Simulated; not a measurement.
Reactions of C$_{2}$H$_{6}$O$_{2}$Si (`C=C[SiH](O)O`).

Program: an electronic-structure code. Geometries: PBE0-D4/def2-TZVP. ΔE: electronic, gas phase. CCSD(T)/CBS is the MP2 limit (def2-TZVPP, def2-QZVPP) plus CCSD(T) − MP2 in def2-TZVPP, frozen cores. This one scheme is used for every species. For Ge outer-core shells are correlated without core-valence functions, which leaves a few kJ/mol of doubt a bond. Scalar relativity is left out up to krypton. Each species was taken in one conformer, which may not be the lowest.

**Question.** Order these by ΔE at CCSD(T)/CBS, lowest first. (Estimate.)
A. `C=C[SiH](O)O` + `Cl[SiH2][NH][GeH3]` → `C=C[N]([GeH3])[SiH2]Cl` + `O[SiH2]O`
B. `C=C[SiH](O)O` + `N[SiH](Cl)Cl` → `O[SiH](O)N[SiH](Cl)Cl` + ethylene
C. `C=C[SiH](O)O` + `O[Si](O)(F)F` → `O[SiH](O)O[Si](O)(F)F` + ethylene
D. `C=C[SiH](O)O` + `OB(O)O` → `C=COB(O)O` + `O[SiH2]O`
E. `C=C[SiH](O)O` + `CO[Si@H](Cl)[Si@H](O)Cl` → `C=C[Si@H](O)[Si@@H](O)Cl` + `CO[SiH](O)Cl`

**Answer.** C (-32.6 kcal/mol), B (-17.5 kcal/mol), E (+0.8 kcal/mol), A (+11.8 kcal/mol), D (+18.5 kcal/mol).

Largest T1 diagnostic: 0.012, for `C=COB(O)O`.

Wall times of runs on species here: PBE0-D4/def2-TZVP vibrational analysis (7 runs), 12 s to 2.4 min each. They ran on 2 to 4 threads of various AMD EPYC and Arm Neoverse processors (where recorded). Some shared hosts; development build.
